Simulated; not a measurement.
Four-centre ligand exchange

Start structure (C$_{2}$H$_{8}$AlFO, singlet), relaxed at PBE0-D4/def2-TZVP:

```tsv
atom	x (Å)	y (Å)	z (Å)
Al1	-0.3246	-0.3205	0.1173
C2	1.4969	-0.6249	0.7777
C3	-0.7456	-0.2346	-1.7858
F4	-1.5691	-0.8798	1.1160
H5	0.0626	1.9036	1.3386
O6	-0.6693	1.5428	0.8264
H7	2.2219	0.0706	0.3392
H8	1.5779	-0.5472	1.8673
H9	1.8438	-1.6295	0.5136
H10	-0.0533	0.4171	-2.3289
H11	-1.7587	0.1367	-1.9676
H12	-0.6803	-1.2229	-2.2530
H13	-1.4023	1.3887	1.4391
```

The step: C₂H₆AlF ([CH3][Al]([CH3])[F]) + H₂O → CH₄AlFO ([CH3][Al]([OH])[F]) + CH₄; bonds formed: C2–H5; dative contacts that become bonds: Al1–O6; bonds broken: Al1–C2, H5–O6. Basis: def2-TZVPP and def2-QZVPP; cores frozen in the correlated methods. Extrapolation: Hartree–Fock as exp(−7.88 √X), correlation as X^−2.97. Energies below are by CCSD(T) at an estimated basis limit (MP2 extrapolated from triple and quadruple zeta, plus CCSD(T) − MP2 in triple zeta).

Task: What are the electronic barrier and the energy of the step, from the start structure to the end structure? (To be estimated.)

Result: The calculation gives: Barrier 0.838 eV; step energy -0.717 eV (downhill); reverse barrier, their difference, 1.555 eV. Barrier and step energy count from the start structure, the reverse barrier from the end structure.

The saddle point: One imaginary mode of 1211i cm⁻¹.
| pair | start (Å) | saddle (Å) | end (Å) |
| --- | --- | --- | --- |
| Al1–O6 | 2.02 | 1.86 | 1.69 |
| C2–H5 | 2.96 | 1.48 | 1.09 |
| Al1–C2 | 1.96 | 2.11 | 2.96 |
| H5–O6 | 0.96 | 1.20 | 2.71 |

Zero-point energy (harmonic, PBE0-D4): ZPE is 2.690 eV at the start and 2.587 eV at the saddle, so the barrier goes from 0.838 to 0.736 eV.

First-order rate constant out of the start structure at 898 K by transition-state theory, with harmonic vibrational free energies alone and no tunnelling: ΔA‡ = 0.915 eV, so k = (kB T/h) exp(−ΔA‡/kB T) ≈ 10^8 s⁻¹ (an order of magnitude at best: rotation, the number of equivalent paths and anharmonicity are left out).

The T1 diagnostic stays at or below 0.012.

The step is the kind of ligand exchange by which a precursor binds to a hydroxyl group, or is hydrolysed, in atomic layer deposition of oxides.

Labels in which every atom is bracketed show which atoms are joined, not bond orders.

For scale, one of the runs: CCSD(T)/def2-TZVPP, 278 basis functions, launched by `dft run in.yaml --threads 8 --pin off --events-out ev --progress --plain --max-ram 19148MiB`. The run took 2.7 min on 8 CPU threads of an Arm Neoverse V1 (shared host), with 8 GiB of host memory at its peak.
